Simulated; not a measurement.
Reactions of C2H5FN2, SMILES `NC=C(N)F`.

Calculated with an electronic-structure code (gas phase, PBE0-D4/def2-TZVP geometries, no zero-point term in ΔE). CCSD(T)/CBS adds triple-zeta CCSD(T) − MP2 to the extrapolated MP2 energy (def2 sets, frozen cores). This one scheme is used for every species, atoms too. Double bonds are as drawn, so ΔE can hold a change between cis and trans. DFT in def2-TZVPP. No spin–orbit coupling; open shells (•) take unrestricted orbitals. Spin–orbit coupling would lower the free atoms: a little for C, F. Each species was taken in one conformer, which may not be the lowest.

```csv
reaction,PBE0-D4 (kJ/mol)
`N/C=C(\N)F` + BH₃ → `B/C=C(/N)F` + NH₃,-141
`N/C=C(\N)F` + H–F → `NC=C(F)F` + NH₃,33
`N/C=C(\N)F` + `C=O` → `N/C=C(\N)C=O` + H–F,-106
`N/C=C(\N)F` → 2 C• + F• + 5 H• + 2 N•,3879
`N/C=C(\N)F` + H₂O → `N/C=C(\O)F` + NH₃,18
`N/C=C(\N)F` + H₂O → `N/C(F)=C\O` + NH₃,14
`N/C=C(\N)F` + H₂ → `N/C=C\N` + H–F,-80
```

Question: Give the CCSD(T)/CBS values in the same order. (Estimate.)

Answer: The calculation gave: -133, 39, -100, 3835, 21, 17, -92 kJ/mol.

Largest T1 diagnostic: 0.016, for `N/C=C(\N)C=O`.

Wall times of runs on species here (2 to 12 atoms): PBE0-D4/def2-TZVPP single point (13 runs), 0.05 to 7 s each; CCSD(T)/def2-TZVPP single point (13 runs), 0.1 s to 5 min each. They ran on 2 to 4 threads of various AMD EPYC, Arm Neoverse and Intel Xeon processors (where recorded). Some hosts were shared, and the program was a development build.
